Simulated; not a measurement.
Reactions of CH5ClGe (`Cl[CH2][GeH3]`).

Gas-phase electronic energies from the program, PBE0-D4/def2-TZVP geometries. CCSD(T)/CBS adds triple-zeta CCSD(T) − MP2 to the extrapolated MP2 energy (def2 sets, frozen cores). This one scheme is used for every species, atoms too. No spin–orbit coupling; open shells (•) take unrestricted orbitals. Spin–orbit coupling would lower the free atoms: a little for C, Cl; clearly for Ge. For Ge, Se outer-core shells are correlated without core-valence functions, so the limit isn't a true one: a few kJ/mol of doubt a bond, and 10 to 20 or more in all where bonds break to atoms. Scalar relativity is left out up to krypton. One conformer a species, not always the lowest.

Order these by ΔE at CCSD(T)/CBS, lowest first. (Estimate.)
A. `Cl[CH2][GeH3]` → C• + Cl• + Ge• + 5 H•
B. `Cl[CH2][GeH3]` + `[AlH2][SeH]` → `Cl[CH2][AlH][SeH]` + GeH₄
C. `Cl[CH2][GeH3]` + `CN[SiH2]O` → `C[N]([GeH3])[SiH2]O` + `CCl`
D. `Cl[CH2][GeH3]` + `BO` → `B[O][GeH3]` + `CCl`
E. `Cl[CH2][GeH3]` → `CCl` + `[GeH2]`
F. `Cl[CH2][GeH3]` + `CC[SiH3]` → `CC([SiH3])CCl` + GeH₄
G. `Cl[CH2][GeH3]` + ethylene → `C=[CH][GeH3]` + `CCl`
H. `Cl[CH2][GeH3]` + `CSS` → `CS[S][GeH3]` + `CCl`

H (-16.2 kcal/mol), D (-9.8 kcal/mol), C (-7.1 kcal/mol), B (-4.2 kcal/mol), G (-1.8 kcal/mol), F (+2.6 kcal/mol), E (+35.9 kcal/mol), A (+575.4 kcal/mol).

Largest T1 diagnostic: 0.014, for `BO`.

Wall times of runs on species here (3 to 14 atoms): PBE0-D4/def2-TZVP relaxation (16 runs), 2.5 to 80 s each on 2 to 4 threads, plus one NVIDIA H100 GPU for one of the runs; PBE0-D4/def2-TZVP vibrational analysis (13 runs), 3 s to 2.4 min each on 2 to 4 threads. They ran on various AMD EPYC and Arm Neoverse processors (where recorded). Some hosts and some GPUs were shared, so the times are rough. The program was a development build.
